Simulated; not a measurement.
C2H4N (SMILES [CH-]1CN1), charge -1, singlet, at a GFN2-xTB geometry (a gas-phase anion, which may not be bound at this level). Base run: CAM-B3LYP/def2-SVP.

Here is a job for the program.
Input:
```yaml
crystal:
  periodic: [false, false, false]
  atoms:
    - {symbol: C, position_ang: [-0.16079522, -0.43123962, 0.82496890]}
    - {symbol: N, position_ang: [-0.04690199, 0.84606507, 0.03823031]}
    - {symbol: C, position_ang: [-0.06119334, -0.43157791, -0.65959021]}
    - {symbol: H, position_ang: [0.89857707, 1.26186457, 0.00389369]}
    - {symbol: H, position_ang: [-0.96343833, -0.59326471, -1.26661453]}
    - {symbol: H, position_ang: [0.87775281, -0.71036885, 1.24431280]}
    - {symbol: H, position_ang: [0.84735364, -0.70378134, -1.24147629]}
basis:
  gaussian:
    orbitals: def2-SVP
hamiltonian:
  xc: cam_b3lyp
total_charge: -1
```

The base run was repeated with changes; each row names its change, and settings that it needs were set with it.

```tsv
change	ΔE vs base (kcal/mol)
base	0.000
final_grid = 6, 12, 29	0.001
accuracy = high	-0.001
forces = on	-0.001
point_charge = charge:-1.0 position_ang:-4.0126, -1.6723, -1.4716	71.1
lower_state_search = light	0.000
fitting.mean_field = cc-pVTZ-JKFIT	-0.041
lower_state_search = full	0.000
point_charge = charge:0.5 position_ang:-0.0944, -0.7826, 4.4734	-44.05
final_grid = 4, 8, 17	0.153
final_grid = 14, 28, 59	0.000
```

A gas-phase anion may not be bound at this level; its values then depend on the basis.
